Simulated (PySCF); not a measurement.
CH4BF2N. Atoms are numbered in the order given.

```xyz
9

B      0.0105     0.5682     0.0000
F      0.7267     1.6942     0.0000
F     -1.3193     0.6815     0.0000
N      0.6360    -0.6799     0.0000
C     -0.0274    -1.9684     0.0000
H      1.6497    -0.7048     0.0000
H      0.2297    -2.5657     0.8923
H      0.2297    -2.5657    -0.8923
H     -1.1152    -1.8158     0.0000
```
Charge 0, spin multiplicity 1.

Coordinates come from a B3LYP-D3(BJ)/def2-SVP optimisation. Other conformers were not sampled.

Level of theory: HF/def2-TZVP in PySCF.

ESP charges are fitted to the potential on shells at 1.4 to 2.0 van der Waals radii. Atomic charges (e):

```json
[
 {"atom": "B1", "ESP fit": "0.77", "meta-Löwdin": "0.79", "Mulliken": "0.74", "Löwdin": "-0.91", "IAO": "0.90"},
 {"atom": "F2", "ESP fit": "-0.35", "meta-Löwdin": "-0.38", "Mulliken": "-0.35", "Löwdin": "0.26", "IAO": "-0.40"},
 {"atom": "F3", "ESP fit": "-0.30", "meta-Löwdin": "-0.38", "Mulliken": "-0.36", "Löwdin": "0.26", "IAO": "-0.40"},
 {"atom": "N4", "ESP fit": "-0.57", "meta-Löwdin": "-0.42", "Mulliken": "-0.43", "Löwdin": "0.12", "IAO": "-0.53"},
 {"atom": "C5", "ESP fit": "-0.11", "meta-Löwdin": "-0.15", "Mulliken": "-0.20", "Löwdin": "-0.27", "IAO": "-0.22"},
 {"atom": "H6", "ESP fit": "0.32", "meta-Löwdin": "0.24", "Mulliken": "0.24", "Löwdin": "0.20", "IAO": "0.28"},
 {"atom": "H7", "ESP fit": "0.08", "meta-Löwdin": "0.09", "Mulliken": "0.11", "Löwdin": "0.10", "IAO": "0.12"},
 {"atom": "H8", "ESP fit": "0.08", "meta-Löwdin": "0.09", "Mulliken": "0.11", "Löwdin": "0.10", "IAO": "0.12"},
 {"atom": "H9", "ESP fit": "0.10", "meta-Löwdin": "0.11", "Mulliken": "0.14", "Löwdin": "0.12", "IAO": "0.14"}
]
```

Computed Mayer and Wiberg (Löwdin basis) orders of the bonds:
| bond | Mayer | Wiberg |
|---|---|---|
| B1–F2 | 1.05 | 1.98 |
| B1–F3 | 1.04 | 1.98 |
| B1–N4 | 1.32 | 1.71 |
| N4–C5 | 0.87 | 1.31 |
| N4–H6 | 0.92 | 0.84 |
| C5–H7 | 0.99 | 0.93 |
| C5–H8 | 0.99 | 0.93 |
| C5–H9 | 0.99 | 0.91 |
